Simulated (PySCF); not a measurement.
## Frontier orbitals and the lowest excitations

Chlorodimethylsilane, C2H7ClSi.
Geometry (GFN2-xTB, Å), atoms numbered from 1 in this order:
```xyz
11
C2H7ClSi angstrom
C     -1.5207   -0.1084    0.4926
Si     0.0434    0.6824   -0.2399
C      1.4322   -0.6040   -0.3966
Cl     0.6668    2.1608    1.0069
H     -1.9026   -0.8942   -0.1518
H     -2.3116    0.6252    0.6196
H     -1.3250   -0.5481    1.4675
H     -0.2429    1.3018   -1.5370
H      2.3427   -0.1561   -0.7848
H      1.6736   -1.0482    0.5661
H      1.1497   -1.4085   -1.0685
```

Theory: TDDFT CAM-B3LYP/def2-SVPD, vertical, gas phase, core orbitals frozen in the response (PySCF 2.14.0, density-fitted response routines).

Frontier orbitals with the atoms that hold most of them (Löwdin shares over 4%, at most four atoms; ? is withheld):

```csv
orbital,ε (eV),atoms
LUMO+2,1.74,"Cl4 16%, Si2 13%, C1 13%, C3 13%"
LUMO+1,1.66,"Cl4 49%, Si2 22%, H8 11%, C3 5%"
LUMO,1.17,?
HOMO,?,?
HOMO-1,-10.03,"Cl4 51%, Si2 18%, H8 14%, C3 7%"
HOMO-2,-11.30,"Cl4 44%, C3 14%, C1 14%, Si2 13%"
HOMO-3,-11.52,"Cl4 39%, Si2 19%, C3 11%, C1 11%"
```

**Question.** Give the leading atoms of the HOMO.

**Answer.** Cl4 (bonded to Si) 42%; C1 (bonded to Si and 3 H) 17%; C3 (bonded to Si and 3 H) 17%; Si2 (bonded to 2 C, Cl and H) 14%. By element: chlorine 42%, carbon 33%, silicon 14%.

**Question.** Give the leading atoms of the LUMO.

**Answer.** Si2 (bonded to 2 C, Cl and H) 28%; C1 (bonded to Si and 3 H) 14%; C3 (bonded to Si and 3 H) 14%; Cl4 (bonded to Si) 8%. By element: silicon 28%, carbon 27%, chlorine 8%.

**Question.** What is the HOMO energy, and the HOMO–LUMO gap?

**Answer.** ε(HOMO) = -9.89 eV; the gap is 11.06 eV (0.4063 hartree).

**Question.** The HOMO–LUMO gap is 11.06 eV. Where does the response calculation put the lowest singlet, and from which orbitals?

**Answer.** S1 is at 8.09 eV (f = 0.0049), 2.96 eV below the gap, made of HOMO→LUMO+1 (89%). Its leading pair isn't HOMO and LUMO; the energies of that pair differ by 11.55 eV. Without the coupling terms of the response equations the lowest excitation would equal the gap.

**Question.** One configuration dominates each of S1, S2, S3 and S4. Which, and how do the shares of the two leading atoms of either orbital change from the occupied to the empty one?

**Answer.** 
- S1 (8.09 eV, f 0.0049), HOMO→LUMO+1 (89%): Cl4 42% → 49%, C1 17% → at most 5%, Si2 14% → 22%
- S2 (8.16 eV, f 0.020), HOMO-1→LUMO+1 (90%): Cl4 51% → 49%, Si2 18% → 22%
- S3 (8.21 eV, f 0.102), HOMO→LUMO (91%): Cl4 42% → 8%, C1 17% → 14%, Si2 14% → 28%
- S4 (8.44 eV, f 0.038), HOMO-1→LUMO (84%): Cl4 51% → 8%, Si2 18% → 28%, C1 at most 7% → 14%

On one thread of an x86-64 server, on a shared host, this took 24 s.
